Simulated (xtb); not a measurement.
Here is a job for xtb.
```
$ xtb mol.xyz --gfn 2 --chrg 1 --opt vtight --json

# file mol.xyz
5

N     -0.48894125     0.01148584     0.03086066
C      0.76560311    -0.02405333     0.03404942
O      1.84511518    -0.00838552     0.06171696
H     -1.01915287     0.91186663    -0.03642401
H     -1.03560851    -0.82439453    -0.13228084
```

### Question
What does this run give for the HOMO-LUMO gap, total energy at the end of the optimisation?

### Answer

The HOMO-LUMO gap is 5.84 eV and the total energy at the end of the optimisation is -9.6518 Eh.
